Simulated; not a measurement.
`C[CH](O)[InH][SH]` and `B[Se]C(C)O` differ in one atom or group.

PBE0-D4/def2-TZVP geometries, multiplicity 1. Each molecule was computed in one conformer, which needn't be the lowest.

Elements past krypton have def2 core potentials. Scalar relativity is left out up to krypton. Spin–orbit coupling is left out; it splits and shifts lone-pair levels of the heavy atoms by tenths of an eV.

```
                                      property  `C[CH](O)[InH][SH]`
         HOMO–LUMO gap (B3LYP/def2-TZVPP) / eV                 4.82
          HOMO–LUMO gap (PBE0/def2-TZVPP) / eV                 5.26
           HOMO–LUMO gap (PBE/def2-TZVPP) / eV                 3.41
size of the dipole moment (PBE/def2-TZVPP) / D                 2.79
            LUMO energy (PBE0/def2-TZVPP) / eV                -1.47
       HOMO–LUMO gap (ωB97M-V/def2-TZVPP) / eV                 8.84
```

(1) Give the same properties after the change, and the shifts. (Estimate.)

Answers

(1) The calculation gave: 
```tsv
property	`B[Se]C(C)O`	shift
HOMO–LUMO gap (B3LYP/def2-TZVPP) / eV	5.80	0.98
HOMO–LUMO gap (PBE0/def2-TZVPP) / eV	6.22	0.96
HOMO–LUMO gap (PBE/def2-TZVPP) / eV	4.17	0.76
size of the dipole moment (PBE/def2-TZVPP) / D	1.19	-1.60
LUMO energy (PBE0/def2-TZVPP) / eV	-1.32	0.15
HOMO–LUMO gap (ωB97M-V/def2-TZVPP) / eV	10.25	1.41
```

With PBE0 the HOMO falls by 0.80 eV and the LUMO rises by 0.15 eV, so the gap widens by about 0.95 eV. PBE moves the HOMO by -0.82 eV and ωB97M-V by -0.83 eV. Dipoles are sizes alone; their direction can turn.

B3LYP here is the variant with VWN-RPA as its local correlation; programs differ in this.

Positive LUMOs are unbound, so they and the gaps depend on the basis.

Wall times of runs on species here (12 atoms): PBE0-D4/def2-TZVPP single point (2 runs), 2.2 to 3.7 s each on 2 to 4 threads, plus one NVIDIA H100 GPU for one of the runs; wB97M-V/def2-TZVPP single point (2 runs), 3.7 to 15 s each on 2 to 4 threads, plus one NVIDIA H100 GPU for one of the runs; PBE0-D4/def2-TZVP relaxation (2 runs), 35 s to 4 min each on 2 to 4 threads, plus one NVIDIA H100 GPU for one of the runs. They ran on AMD EPYC 7R13 or Arm Neoverse V1. The hosts and some GPUs were shared with other jobs. The program was a development build.
